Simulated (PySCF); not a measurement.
Job file and geometry (Å, from GFN2-xTB) of an NMR shielding run on `C[C](C)(Cl)[Ge@@H]([SiH3])[GeH3]`, C3H13ClGe2Si, GIAO PBE0/pcSseg-1 NMR shielding, non-relativistic, gas phase (PySCF); density fitting, a coarse starting grid and PySCF grid level 2 are the driver's defaults:

```
$ OMP_NUM_THREADS=1 python probes_run.py task.json out

{"job": {"kind": "nmr", "xc": "PBE0", "basis": "pcSseg-1"}, "charge": 0, "multiplicity": 1}
C     -1.855263     0.305693     1.118205
C     -0.981968    -0.419826     0.117107
C     -1.782649    -0.882936    -1.080072
Cl    -0.296576    -1.878652     0.929719
Ge     0.692203     0.592536    -0.384029
Si     1.541536     1.792775     1.463823
Ge     2.084700    -1.101226    -1.364348
H     -2.701649    -0.309652     1.423749
H     -2.236245     1.219831     0.662816
H     -1.283764     0.573852     2.005921
H     -1.154000    -1.442031    -1.773090
H     -2.178099    -0.010295    -1.600179
H     -2.615609    -1.518817    -0.779559
H      0.222533     1.535653    -1.506361
H      0.733410     2.989162     1.703473
H      2.923560     2.198262     1.204216
H      1.511472     0.953231     2.661108
H      3.020943    -1.717858    -0.368068
H      1.358608    -2.261191    -1.979006
H      2.991710    -0.607833    -2.458459
```

Q: Write the output of this run.

A: 
```
coarse grid: 75240 points
cycle   1  E = -5024.3160738437  dE = -9.935e-01  |g| = 1.197e+00  |ddm| = 4.142e+00
cycle   2  E = -5024.2930050008  dE =  2.307e-02  |g| = 1.158e+00  |ddm| = 1.202e+00
cycle   3  E = -5024.4115541534  dE = -1.185e-01  |g| = 1.163e-01  |ddm| = 7.867e-01
cycle   4  E = -5024.4133413864  dE = -1.787e-03  |g| = 3.529e-02  |ddm| = 1.653e-01
cycle   5  E = -5024.4136464397  dE = -3.051e-04  |g| = 6.707e-03  |ddm| = 5.152e-02
cycle   6  E = -5024.4136535970  dE = -7.157e-06  |g| = 2.690e-03  |ddm| = 8.804e-03
final grid: 153208 points
cycle   7  E = -5024.4136044322  dE =  2.323e-06  |g| = 4.168e-03  |ddm| = 8.052e-03
cycle   8  E = -5024.4135970565  dE =  7.376e-06  |g| = 6.864e-03  |ddm| = 1.085e-02
cycle   9  E = -5024.4136088138  dE = -1.176e-05  |g| = 3.226e-04  |ddm| = 6.699e-03
cycle  10  E = -5024.4136088445  dE = -3.073e-08  |g| = 6.344e-05  |ddm| = 5.329e-04
cycle  11  E = -5024.4136088449  dE = -4.184e-10  |g| = 5.144e-06  |ddm| = 4.456e-05
converged SCF energy = -5024.4136088449

GIAO shielding tensors (ppm)
atom      isotropic    diamagn.    paramagn.     s11        s22        s33       span
  0 C      151.235     248.060     -96.826    136.006    136.557    181.140     45.134
  1 C      124.509     249.385    -124.876    101.234    109.717    162.576     61.342
  2 C      152.034     247.741     -95.707    131.656    141.945    182.502     50.847
  3 Cl     703.671    1150.313    -446.642    525.677    590.863    994.473    468.797
  4 Ge    1496.792    2758.765   -1261.974   1349.927   1458.120   1682.328    332.401
  5 Si     459.594     880.160    -420.566    452.273    455.659    470.850     18.576
  6 Ge    1673.291    2754.672   -1081.381   1627.100   1670.125   1722.648     95.547
  7 H       29.868      30.640      -0.772     25.820     27.179     36.604     10.784
  8 H       30.119      31.306      -1.186     25.763     27.482     37.113     11.350
  9 H       29.860      31.323      -1.463     24.552     29.932     35.097     10.545
 10 H       29.480      31.361      -1.881     23.847     30.348     34.245     10.399
 11 H       30.230      31.069      -0.839     25.719     27.541     37.429     11.710
 12 H       30.006      30.618      -0.612     26.231     27.067     36.721     10.490
 13 H       27.135      31.401      -4.266     20.739     22.128     38.537     17.798
 14 H       27.925      28.545      -0.619     23.659     25.553     34.564     10.905
 15 H       28.089      28.271      -0.182     23.540     26.011     34.714     11.174
 16 H       27.824      28.666      -0.842     23.693     26.700     33.079      9.386
 17 H       28.386      29.203      -0.817     21.317     23.476     40.366     19.049
 18 H       28.128      29.366      -1.238     20.359     24.525     39.500     19.141
 19 H       28.466      28.920      -0.454     21.312     22.150     41.935     20.624
```

Relativistic effects, spin–orbit coupling among them, are left out; they matter for Ge and for the light atoms bonded to it.

Size and cost of the density-fitted run: 246 basis functions, 2.1 min wall time on 1 thread of an Arm Neoverse N1, shared host; peak memory 1.2 GiB.
